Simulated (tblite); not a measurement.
C5H9NSSi.
SMILES with atom numbers: `[CH3:1][S:2][c:3]1[cH:4][cH:5][n:6]([SiH3:7])[cH:8]1` (hydrogens: H9, H10, H11 on C1; H12 on C4; H13 on C5; H14, H15, H16 on Si7; H17 on C8)

Structure optimised with GFN2-xTB, isolated species.

**Question.** What internal coordinates does the optimisation give?

**Answer.** 
| bond | length (pm) | order |
| --- | --- | --- |
| C1–S2 | 181.6 | single |
| S2–C3 | 175.7 | single |
| C3–C4 | 142.1 | aromatic |
| C4–C5 | 135.9 | aromatic |
| C5–N6 | 136.9 | aromatic |
| N6–Si7 | 174.8 | single |
| N6–C8 | 137.4 | aromatic |
| C3–C8 | 136.5 | aromatic |
| C1–H9, C1–H10, C1–H11 | 108.6 | single |
| C4–H12 | 107.1 | single |
| C5–H13 | 107.2 | single |
| Si7–H14, Si7–H15, Si7–H16 | 146.2 | single |
| C8–H17 | 107.1 | single |

Bonds in one row agree within 1 pm and their mean is given. Orders are formal, as drawn. A selection of angles:
| angle | degrees |
| --- | --- |
| C1–S2–C3 | 101.0 |
| S2–C3–C4 | 123.8 |
| S2–C3–C8 | 129.1 |
| C4–C3–C8 | 107.1 |
| C3–C4–C5 | 106.6 |
| C4–C5–N6 | 109.9 |
| C5–N6–Si7 | 126.0 |
| C5–N6–C8 | 107.3 |
| Si7–N6–C8 | 126.5 |
| C3–C8–N6 | 109.1 |

Dihedral angles: C1–S2–C3–C4 171° (antiperiplanar). The mirror-image conformer, all signs reversed, is as good.

The C–S distances run from 1.757 Å (S2–C3, drawn single) to 1.816 Å (C1–S2, drawn single), a spread of 0.059 Å. The 3 C–C bonds span 1.359 Å (C4–C5, aromatic) to 1.421 Å (C3–C4, aromatic), a spread of 0.062 Å. The 5-membered ring C3–C4–C5–N6–C8 has internal angles of 106.6° to 109.9°; it is planar, 0.00 Å rms from its mean plane, widest ring torsion 0°. Of the pairs four or more bonds apart, C1···H17 is among the closest relative to their van der Waals radii: 2.81 Å, 97 % of the sum of Bondi's values. N6 (pyrrole-type nitrogen) is planar (angles 126.5°, 126.0° and 107.3°, sum 359.8°, 0.04 Å off the plane of its three neighbours). S2 (sulfide sulfur) is bent (angle 101.0°). Si7 (SiH3 silicon) is distorted tetrahedral (angles from 105.3° to 112.7°).

Point group: C1 (no symmetry element, even within 0.4 Å). Its lowest GFN2-xTB frequency is 12 cm⁻¹, too small to tell a flat minimum from a shallow saddle. The numbers are those of one conformer.

Time: 0.66 s. Hardware: one thread of an Arm Neoverse N1, no GPU, shared host with 64 logical CPUs at a one-minute load of 60. That covers the optimisation of the geometry.

These are computed values.
